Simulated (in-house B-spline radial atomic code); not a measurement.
# Mc²⁺: [Xe] 4f14 5d10 (5f5/2)6 (5f7/2)7 6s1 6p6 6d10 7s2 7p3 (with a hole in an inner shell)

All numbers are computed (Dirac-Kohn-Sham PBE, spherical fractional occupations; Fermi nucleus of rms radius 6.10357 fm) with a radial B-spline atomic code at the basis-set limit, not measured.

Z_r = [3n² - l(l+1)]/(2<r>); Z_e = n√(-2ε); the last column is Slater's effective charge. Values are occupation-weighted means over j. An effective charge above Z reflects the relativistic contraction of the inner shells.

```
shell  electrons   ε (eV)  <r> (bohr)     Z_r     Z_e  Slater
   1s          2  -205940     0.00932  160.94  123.03  114.70
   2s          2   -42442     0.03817  157.19  111.70  110.85
   2p          6   -33068     0.03859  129.57   98.60  110.85
   3s          2   -11479      0.1017  132.76   87.14  103.75
   3p          6  -8939.5      0.1102  113.47   76.90  103.75
   3d         10  -6813.9      0.1048  100.22   67.14   93.85
   4s          2  -3356.8      0.2183  109.95   62.83   87.25
   4p          6  -2520.3      0.2433   94.54   54.44   87.25
   4d         10  -1752.4      0.2564   81.92   45.40   75.85
   4f         14  -1162.5      0.2431   74.05   36.97   64.45
   5s          2  -927.24      0.4297   87.27   41.28   57.35
   5p          6  -641.45      0.4922   74.15   34.33   57.35
   5d         10  -366.68      0.5612   61.48   25.96   43.85
   6s          1  -208.68      0.8539   63.24   23.50   26.55
   5f         13  -148.49      0.6482   48.59   16.52   32.80
   6p          6  -124.58       1.036   51.15   18.16   26.55
   6d         10  -47.726       1.374   37.12   11.24   13.85
   7s          2  -39.575       1.894   38.81   11.94    8.15
   7p          3  -22.235       2.552   28.41    8.95    8.15
```

The least bound orbital is 7p3/2 at -19.33 eV, and it is also the most diffuse (<r> = 2.751 bohr). The part-filled 6s shell lies below the filled 7s shell in orbital energy.

Timing: the run behind this took 1.8 s (wall time) on one thread (processor not recorded).
